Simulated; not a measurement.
Species: Cf38+. Configuration: [Kr] 4d10 4f14 (the NIST ground configuration).

All-electron calculation, scalar-relativistic Kohn-Sham, PBE, spin-polarised, spherical densities, finite nucleus; Fermi nuclear charge, rms radius 5.84 fm (estimated from 0.836 A^(1/3) + 0.57 fm). Program: a radial shooting solver on a logarithmic mesh with Libxc functionals.

Energy parts (hartree):
total: -32179.2954
kinetic: 39021.9365
electron-nucleus: -79537.4845
Hartree: 8815.3014
exchange-correlation: -479.0489

Orbitals (lengths in bohr, moments of r in powers of bohr; <r^-3> diverges for s and p1/2; r(90%) holds 90 % of the orbital's charge):
| orbital | occ. | eigenvalue (hartree) | r(90%) | <r^-3> |
|---|---|---|---|---|
| 1s | 2 | -5027.383 | 0.0231 | - |
| 2s | 2 | -1001.852 | 0.0815 | - |
| 2p | 6 | -821.8290 | 0.0808 | 62530 |
| 3s | 2 | -292.0162 | 0.197 | - |
| 3p | 6 | -242.6788 | 0.209 | 15630 |
| 3d | 10 | -204.0904 | 0.197 | 1635 |
| 4s | 2 | -109.3309 | 0.408 | - |
| 4p | 6 | -92.98901 | 0.444 | 4391 |
| 4d | 10 | -78.11106 | 0.464 | 431.1 |
| 4f | 14 | -63.09802 | 0.457 | 101.6 |

The highest occupied level is 4f at -1717.0 eV. The density falls to 0.001 e/bohr^3 at r = 1.00 bohr. The electron density at the nucleus is 1.147e+07 e/bohr^3 (large components only). For comparison, the ionisation energy in NIST's Atomic Spectra Database is 1620 eV (theoretical). In exact Kohn-Sham theory the highest level is minus the ionisation energy, but local and semilocal functionals leave it too shallow, through self-interaction and a potential that decays too fast; potentials with the right tail come closer.

Beside tabulated values, note that scalar-relativistic runs lack spin-orbit coupling.

The run behind this needed 0.22 s on one thread (processor not recorded).
